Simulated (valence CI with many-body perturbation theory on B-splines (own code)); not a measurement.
Energy levels of Lv LXXXIV

Method: configuration interaction combined with many-body perturbation theory (CI+MBPT): five valence electrons over a frozen Dirac-Fock core [Ar] 3d10, a basis of 9 s, 9 p, 8 d, 6 f, 3 g, 1 h functions for each j, with the one-electron correlation potential Σ1 (screened to all orders), the two-electron term Σ2, the three-electron term Σ3, Breit, model QED; selected single and double excitations, second order for the rest (own B-spline code, finite nucleus).

No measured spectrum was set against this ion. As an estimate, large intervals hold to a few tenths of a per cent, small ones and those within an open d or f shell to about a per cent. Among the levels kept, up to 620 cm⁻¹ of a level comes from second order outside the variational space, and about a tenth of that is noise between levels of different J, which matters for small intervals. The start configuration was taken from a lighter ion of the sequence.

Levels 46 to 63 of 63, with energies above the lowest level, (4s^2 4p1/2^2 4p3/2) J=3/2. "Leading %" is the weight of the configuration and term that name the level; weights of strongly mixed levels are sums over their largest components and can fall short. In the jj column 3d3/2^4 stands for four electrons in 3d with j = 3/2. Lifetimes count E1, E2, E3, M1 and M2 decay at the calculated energies, and are blank where another channel may lead or the interval is too uncertain; long ones can be off by a factor of two.

```
No.  Configuration  Term    J  E (× 10³ cm⁻¹)  Leading %     Second component  Lifetime                     Leading jj
 46     4s2.4p.4d2   2H°  9/2           16200         42  22 % 4s2.4p.4d2 2G°   1.93 ps  4s^2 4p1/2 4d3/2 4d5/2 (71 %)
 47     4s2.4p.4d2   4F°  5/2           16201         18  16 % 4s2.4p.4d2 4G°    266 fs  4s^2 4p1/2 4d3/2 4d5/2 (83 %)
 48     4s2.4p.4d2   4D°  3/2           16252         39  18 % 4s2.4p.4d2 2D°    272 fs  4s^2 4p1/2 4d3/2 4d5/2 (94 %)
 49     4s2.4p.4d2   4P°  1/2           16278         49  28 % 4s2.4p.4d2 4D°    310 fs  4s^2 4p1/2 4d3/2 4d5/2 (99 %)
 50     4s.4p2.4d2    4F  3/2           16279         44   22 % 4s.4p2.4d2 6G   3.38 ps      4s 4p1/2^2 4d3/2^2 (99 %)
 51     4s.4p2.4d2    4F  5/2           16364         22   10 % 4s.4p2.4d2 2F   2.69 ps      4s 4p1/2^2 4d3/2^2 (99 %)
 52     4s2.4p2.4f   2G°  7/2           16385         49  31 % 4s2.4p2.4f 4G°    296 fs  4s^2 4p1/2 4p3/2 4f5/2 (83 %)
 53     4s2.4p2.4f   4G°  5/2           16386         39  21 % 4s2.4p2.4f 2D°    329 fs  4s^2 4p1/2 4p3/2 4f5/2 (83 %)
 54     4s2.4p2.4f   4F°  3/2           16404         70  13 % 4s2.4p2.4f 2D°    373 fs  4s^2 4p1/2 4p3/2 4f5/2 (96 %)
 55     4s2.4p2.4f   2F°  7/2           16409         19  14 % 4s2.4p.4d2 2F°   23.4 fs  4s^2 4p1/2 4p3/2 4f5/2 (54 %)
 56     4s2.4p2.4f   2F°  5/2           16430         38   8 % 4s2.4p2.4f 4F°   33.0 fs  4s^2 4p1/2 4p3/2 4f5/2 (65 %)
 57     4s.4p2.4d2    4P  1/2           16478         42   17 % 4s.4p2.4d2 2P   2.75 ps      4s 4p1/2^2 4d3/2^2 (99 %)
 58     4s2.4p2.4f   2D°  3/2           16526         44  21 % 4s2.4p2.4f 4D°   54.8 fs  4s^2 4p1/2 4p3/2 4f5/2 (79 %)
 59     4s2.4p2.4f   2H°  9/2           16542         40  16 % 4s2.4p2.4f 4G°    210 fs  4s^2 4p1/2 4p3/2 4f5/2 (70 %)
 60     4s2.4p2.4f   2P°  1/2           16571         65  34 % 4s2.4p2.4f 4D°    492 fs  4s^2 4p1/2 4p3/2 4f5/2 (99 %)
 61     4s2.4p2.4f   2F°  5/2           16577         18  12 % 4s2.4p.4d2 4F°   16.4 fs  4s^2 4p1/2 4d3/2 4d5/2 (60 %)
 62     4s2.4p.4d2   2P°  3/2           16594         22  14 % 4s2.4p.4d2 4S°   13.5 fs  4s^2 4p1/2 4d3/2 4d5/2 (77 %)
 63     4s2.4p.4d2   2F°  7/2           16671         21  16 % 4s2.4p.4d2 2G°   21.8 fs  4s^2 4p1/2 4d3/2 4d5/2 (51 %)
```

Where two levels of one J and parity lie close, their mixing, g and order are uncertain.

Time and hardware: the calculation behind this took 3.7 min of wall time on one thread of Intel Xeon 6975P-C (Granite Rapids). The host was shared with other jobs.
